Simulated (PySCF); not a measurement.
## Spinor energies of Db(64+) (dubnium, charge +64)

Start: [Kr] 4d5; 4d3/2 filled at m_j = -3/2, -1/2, +1/2, +3/2; 4d5/2 filled at m_j = +5/2. Calculated with PySCF 2.14 in an uncontracted even-tempered set (15 s from 12 bohr⁻², ratio 2.8; 14 p from 16 bohr⁻², ratio 2.8; 9 d from 16 bohr⁻², ratio 2.8; 3 f from 60 bohr⁻², ratio 3): generalised Hartree-Fock with the X2C-1e Hamiltonian and a Gaussian nucleus; one run each with spin-orbit coupling (SO) switched off, then screened by Boettger's factors.

```tsv
spinor shell	electrons	ε, spin-free (eV)	ε, screened SO (eV)	weight of nominal j (screened SO)	rms radius, screened SO (bohr)
1s1/2	2	-165754.6	-165551.4	1.000	0.0123
2s1/2	2	-35981.7	-35911.0	1.000	0.0500
2p1/2	2	-29163.0	-34912.1	1.000	0.0412
2p3/2	4	-29163.0	-27346.1	1.000	0.0526
3s1/2	2	-12268.3	-12241.4	1.000	0.127
3p1/2	2	-10387.3	-11790.8	1.000	0.120
3p3/2	4	-10387.3	-9917.7	1.000	0.141
3d3/2	4	-9062.5	-9265.0	1.000	0.121
4s1/2	2	-5648.1	-5637.7	1.000	0.266
4p1/2	2	-4973.0	-5451.9	1.000	0.260
4p3/2	4	-4973.0	-4808.3	1.000	0.293
4d3/2	4	-4475.8	-4531.2	0.999	0.277
4d5/2	1	-4475.8	-4410.2	1.000	0.286
```

Where does 3d5/2 lie, and what is the 3d spin-orbit splitting (screened SO)?

At -8906.4 eV, 358.61 eV above 3d3/2.

```csv
quantity,spin-free,screened SO
E (hartree),-36017.94822,-36248.18278
M_J,5/2,5/2
⟨J²⟩,8.750,8.751
⟨L²⟩,0.000,7.615
⟨S²⟩,8.750,2.884
```

Each row is a mean over spinors that exchange with the open shell spreads, by up to 23.278 eV (4p3/2).

Breit and QED terms are absent; they matter most for the inner s and p1/2 levels.

Densities and radii are taken from the X2C orbitals without a picture-change correction, which distorts them close to the nucleus.

Without spin-orbit coupling the j labels of p, d and f shells carry no meaning; the spin-free column gives the mean over the occupied spinors of each nl shell.

Time and hardware: of two timed runs behind this, the shorter needed 7.4 s of wall time and the longer 17 s, on one thread of Intel Xeon Platinum 8375C. The hosts were shared, so the times are rough. Work shared with other runs, such as the integrals, isn't counted.
